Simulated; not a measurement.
The numbers below are computed, except where a source is named.
All-electron atom: Ru in [Kr] 4d7 5s1.

Level of theory: Dirac Kohn-Sham, LDA (Slater exchange, Perdew-Wang correlation), spin-unpolarised, spherical densities, finite nucleus; open shells fill j = l - 1/2 first; Fermi nuclear charge, rms radius 4.4809 fm (a radial shooting solver on a logarithmic mesh with Libxc functionals).

Energy parts (Ry):
total: -9054.00755
kinetic: 9418.78463
electron-nucleus: -21911.83090
Hartree: 3697.25616
exchange-correlation: -258.21746

Orbitals (lengths in bohr, moments of r in powers of bohr; <r^-3> diverges for s and p1/2):
| orbital | occ. | eigenvalue (Ry) | <r^2> | <r^-3> | <r^4> |
|---|---|---|---|---|---|
| 1s1/2 | 2 | -1609.335 | 0.001513 | - | 5.930e-06 |
| 2s1/2 | 2 | -231.3921 | 0.02500 | - | 0.001079 |
| 2p1/2 | 2 | -213.9566 | 0.01878 | - | 0.0007094 |
| 2p3/2 | 4 | -204.3495 | 0.02013 | 2798 | 0.0008031 |
| 3s1/2 | 2 | -40.70489 | 0.1863 | - | 0.05358 |
| 3p1/2 | 2 | -33.93364 | 0.1828 | - | 0.05431 |
| 3p3/2 | 4 | -32.30263 | 0.1926 | 481.9 | 0.06014 |
| 3d3/2 | 4 | -20.26726 | 0.1753 | 72.04 | 0.05873 |
| 3d5/2 | 6 | -19.94915 | 0.1783 | 68.34 | 0.06068 |
| 4s1/2 | 2 | -5.60945 | 1.176 | - | 2.103 |
| 4p1/2 | 2 | -3.58637 | 1.406 | - | 3.170 |
| 4p3/2 | 4 | -3.33396 | 1.489 | 74.52 | 3.567 |
| 4d3/2 | 4 | -0.40808 | 3.592 | 5.577 | 30.34 |
| 4d5/2 | 3 | -0.38431 | 3.727 | 5.195 | 33.02 |
| 5s1/2 | 1 | -0.33078 | 12.90 | - | 282.3 |

The highest occupied level is 5s1/2 at -4.500 eV. The density falls to 0.001 e/bohr^3 at r = 4.50 bohr. The electron density at the nucleus is 1.096e+05 e/bohr^3. For comparison, the ionisation energy in NIST's Atomic Spectra Database is 7.361 eV (measured). In exact Kohn-Sham theory the highest level is minus the ionisation energy, but local and semilocal functionals leave it too shallow, through self-interaction and a potential that decays too fast; potentials with the right tail come closer. Summed over all electrons, <r^2> = 53.03 bohr^2, which gives a Langevin (diamagnetic) susceptibility term of -42 x 10^-6 cm^3/mol.

Beside tabulated values, note that spin-unpolarised runs miss the spin-polarisation part of the exchange energy of open shells.

Cost: the run behind this took 0.1 s (wall time) on one thread (processor not recorded).
